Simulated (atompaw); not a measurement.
# LDA (PW92) PAW (atompaw) dataset for americium (Am), scalar-relativistic all-electron reference.

atompaw 4.2.0.5 input, output lines left out:

```
Am 95
LDA-PW scalarrelativistic loggrid 2001 logderivrange -6 5 276
7 7 6 5 0 0
7 0 1.5
7 1 0
6 2 0
5 3 7
0 0 0
c
c
c
c
c
v
v
c
c
c
c
v
v
c
c
c
v
c
v
3
3.00 2.90 2.75 1.85
n
n
y
0.05
n
y
1.55
n
custom rrkj gramschmidtortho gaussian
bessel
2.00
3.00
1.85
3.00
3.00
3.00
1.05
3.00
```

All-electron outer shells of the reference configuration (LDA (PW92), scalar-relativistic, ld1.x):

```tsv
shell	level (eV)	outermost node (bohr)	outermost maximum (bohr)
5p	-235.77	0.39	0.67
5d	-114.22	0.41	0.75
6s	-54.14	0.73	1.26
6p	-26.10	0.83	1.52
7s	-6.62	1.65	3.31
5f	-5.73	0.41	0.96
6d	-4.05	1.01	2.39
7p	-3.02	2.13	4.69
```

(1) Estimate the cutoffs (Ry, on a coarse ladder) from which the occupation-weighted sum of valence levels, in a spherical-Bessel basis at the reference potential, stays within 10 and 1 mRy of its value at 400 Ry.

(2) Does the potential have ghost states?

(3) Is the overlap operator S = 1 + Σ q|β⟩⟨β| positive definite (Bessel basis up to 400 Ry)?

(4) Which valence shell sets the plane-wave cutoff?

## Answers

(1) 140 Ry and 230 Ry.

(2) No extra level below or beside the all-electron valence levels (s, p, d, f tested).

(3) Barely: its lowest eigenvalue is 0.016 (p channel).

(4) 5f: its level needs 160 Ry to come within 1 mRy, against 21 Ry for 6p.

Timing: the atompaw run behind this needed 11 s of wall time on one thread (processor not recorded).
